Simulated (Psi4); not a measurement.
# MP2, SCS-MP2 and SOS-MP2 from spin components

System: C$_{2}$H$_{7}$O (SMILES CC[OH2+]), charge +1, singlet, geometry from GFN2-xTB. Level: MP2/def2-SV(P) (Psi4). Sums are taken with unrounded values, so a last digit can differ.

Input for Psi4:
```
memory 2 GB

molecule mol {
1 1
C     1.229002   -0.376044   -0.006615
C     0.082470    0.601032   -0.001554
O    -1.187187   -0.179769   -0.072140
H    -1.974657    0.385114    0.075086
H     0.076743    1.220246    0.897416
H     0.082282    1.229470   -0.893188
H     2.164696    0.175836   -0.029370
H     1.232477   -0.994834    0.888186
H     1.195690   -1.010221   -0.888520
H    -1.148565   -0.917390    0.576526
}

set {
  basis def2-sv(p)
  reference rhf
}

energy('mp2')
print_variables()
```

It gave an SCF energy of -154.241137 Eh, a same-spin correlation energy of -0.105769 Eh and an opposite-spin one of -0.335712 Eh.

### Question
Work out the MP2, SCS-MP2 (6/5 and 1/3) and SOS-MP2 (1.3 and 0) correlation and total energies.

### Answer
MP2: -0.335712 + (-0.105769) = -0.441481 Eh, total -154.682618 Eh, as the program printed. SCS-MP2: 1.2 × (-0.335712) + (-0.105769)/3 = -0.438111 Eh, total -154.679248 Eh. SOS-MP2: 1.3 × (-0.335712) = -0.436426 Eh, total -154.677563 Eh. Opposite spins carry 76 % of the MP2 correlation; same-spin pairs are already kept apart by exchange.
